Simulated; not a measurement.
## Ligand exchange: GeH3Cl + C4H11N → GeH3(NH2) + C4H9Cl

Species: GeH3Cl (chlorogermane) `[Cl][GeH3]`, singlet; C4H11N (butylamine) `CCCCN`, singlet; GeH3(NH2), singlet; C4H9Cl (1-chlorobutane) `CCCCCl`, singlet. The partners trade Cl for NH2: Ge–Cl and C–NH2 bonds give way to Ge–NH2 and C–Cl.

Shapes, held fixed at every level: PBE0-D4/def2-TZVP. Flexible molecules stand in one conformer, not always the lowest. Programs: an electronic-structure code. Electronic energies: no zero-point or thermal term.

Problem. Estimate ΔE of this reaction.

Solution. The highest level, CCSD(T)/def2-TZVPP, gives ΔE = +52.2 kJ/mol; the levels span +50.8 to +61.6. The column of differences is taken from that level and isn't an error. No measured value is set beside it here. Relativity is left out for Ge. Outer-core shells of Ge are correlated in most correlated rows, in sets that cover them unevenly.

```csv
level,kind,ΔE (kJ/mol),less CCSD(T)/def2-TZVPP
HF/def2-TZVPP,Hartree–Fock,+61.6,+9.4
B3LYP-D4/def2-TZVPP,global hybrid,+55.1,+2.9
wB97M-V/def2-TZVPP,range-separated hybrid,+55.8,+3.6
wB97X-V/def2-TZVPP,range-separated hybrid,+55.8,+3.6
B2PLYP/def2-TZVPP,double hybrid,+52.6,+0.4
MP2/def2-TZVPP,perturbation theory,+50.8,-1.4
CCSD(T)/def2-TZVPP,coupled cluster or CI,+52.2,0.0
```

Run times: 23 timed runs behind this (inputs of 5 to 16 atoms) took 1.5 s to 2.9 min of wall time each (median 4.3 s), on 2 to 4 threads of Intel Xeon 6975P-C (where recorded). Of these: B3LYP-D4/def2-TZVPP single point (4 runs), 1.5 to 3.4 s each; CCSD(T)/def2-TZVPP single point (4 runs), 4.3 s to 2.9 min each. This isn't a like-for-like benchmark. Some hosts were shared, and the program was a development build.
